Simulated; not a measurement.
Input (CCSD(T)/def2-QZVPP):
A basis named .json is the Basis Set Exchange file of that set.

Input:
```yaml
crystal:
  periodic: [false, false, false]
  atoms:
    - {symbol: W, position_ang: [-0.00000000, -0.00000000, -0.19895069]}
    - {symbol: F, position_ang: [0.00000000, 0.00000000, 1.63581682]}
basis:
  gaussian:
    orbitals: def2-QZVPP.json
magnetization: {spin_polarized: true, initial_magnetization: 3}
correlation: {method: ccsd_t, electrons: outside_noble_gas}
```

End of the output:

```
mean field evaluation 896: about -4511.6801 eV, gradient 7.8e-3 eV
mean field evaluation 928: about -4511.5762 eV, gradient 1.7e0 eV
mean field evaluation 960: about -4511.5212 eV, gradient 3.6e-1 eV
mean field evaluation 992: about -4511.2335 eV, gradient 3.0e0 eV
mean field evaluation 1024: about -4512.3158 eV, gradient 1.5e0 eV
mean field evaluation 1056: about -4512.8091 eV, gradient 3.0e-6 eV
mean field -4513.16381161 eV, -165.8557109445 hartree, gradient 6.4e-6 eV, S^2 4.431429; 24 other end points of the search recorded, 0 dependent functions left out
determinant -4513.16381161 eV, -165.8557109445 hartree, with singles and doubles -4524.15372175 eV, -166.2595826926 hartree
determinant -4513.09747975 eV, -165.8532732934 hartree, with singles and doubles -4524.16290320 eV, -166.2599201050 hartree
determinant -4512.80905148 eV, -165.8426737500 hartree, with singles and doubles -4523.85473417 eV, -166.2485951020 hartree
determinant -4512.57310407 eV, -165.8340028426 hartree, with singles and doubles -4523.78503659 eV, -166.2460337631 hartree
determinant -4512.37123073 eV, -165.8265841342 hartree, with singles and doubles -4523.42904787 eV, -166.2329514190 hartree
determinant -4511.85352695 eV, -165.8075588713 hartree, with singles and doubles -4522.81602874 eV, -166.2104233816 hartree
determinant -4511.68017766 eV, -165.8011884022 hartree, with singles and doubles -4522.80055546 eV, -166.2098547487 hartree
determinant -4511.54148169 eV, -165.7960914194 hartree, with singles and doubles -4522.50667602 eV, -166.1990548788 hartree
determinant -4511.31578088 eV, -165.7877970676 hartree, with singles and doubles -4522.30559151 eV, -166.1916651591 hartree
determinant -4511.16615080 eV, -165.7822982636 hartree, with singles and doubles -4522.15325958 eV, -166.1860670642 hartree
determinant -4513.16381161 eV, -165.8557109445 hartree, with singles and doubles -4524.11085343 eV, -166.2580073111 hartree
determinant -4513.09747975 eV, -165.8532732934 hartree, with singles and doubles -4524.13173599 eV, -166.2587747311 hartree
determinant -4512.80905148 eV, -165.8426737500 hartree, with singles and doubles -4523.84940258 eV, -166.2483991694 hartree
determinant -4512.57310407 eV, -165.8340028426 hartree, with singles and doubles -4523.67529252 eV, -166.2420007428 hartree
5 core orbitals not correlated
reference -4513.09747975 eV, -165.8532732934 hartree; 8, 5 occupied and 125, 128 virtual orbitals, 864 factors
second order -10.69222561 eV of doubles, -0.00000000 eV of singles
coupled cluster: 1.14 GiB planned
cycle   1  -11.03425868 eV  change   -2.4e-6 eV  update   5.1e-6
cycle   2  -11.03426042 eV  change   -1.7e-6 eV  update   4.3e-6
coupled cluster: 1.14 GiB planned
perturbative correction -0.51028593 eV, -0.0187526620 hartree
Total energy: -4524.64202610 eV, -166.2775275466 hartree
```

The spin state was set by rule; other spins were not relaxed.

The reference determinant (-4513.0975 eV) is a saddle point of the unrestricted Hartree-Fock energy, taken because it gives the lowest coupled-cluster energy of those tried; the lowest determinant found (-4513.1638 eV) has <S^2> 4.43. The reference is spin-contaminated too: <S^2> is 4.23 against 3.75 for a pure quartet. Its T1 diagnostic is large, 0.069, so the single-reference result calls for caution.
